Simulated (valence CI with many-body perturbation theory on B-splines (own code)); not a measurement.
## Which ion has this spectrum?

A relativistic CI+MBPT calculation for an atom or ion with 14 electrons gives these levels (eV):

| J | Parity | E | g |
| --- | --- | --- | --- |
| 0 | even | 0.0 |  |
| 1 | even | 690.0 | 1.48 |
| 2 | even | 700.7 | 1.15 |
| 2 | odd | 903.2 | 1.50 |
| 1 | odd | 933.7 | 1.05 |
| 2 | odd | 952.3 | 0.75 |
| 1 | odd | 1008.5 | 0.89 |
| 2 | odd | 1130.7 | 1.28 |
| 3 | odd | 1132.9 | 1.10 |
| 1 | even | 1170.9 | 0.45 |
| 2 | even | 1180.0 | 1.11 |
| 3 | even | 1343.7 | 1.33 |
| 2 | even | 1360.5 | 1.03 |
| 2 | even | 1399.7 | 1.31 |

The energies are calculated, and their last digits are not significant.

Which is it?
A. At71+
B. Fr73+
C. Pb68+
D. Ra74+

A. At71+, ground level (3s^2 3p1/2^2) J=0.

The run behind this took 2.3 min (wall time) on one thread of Intel Xeon Platinum 8259CL (Skylake/Cascade Lake). The host was shared, so the time is rough.
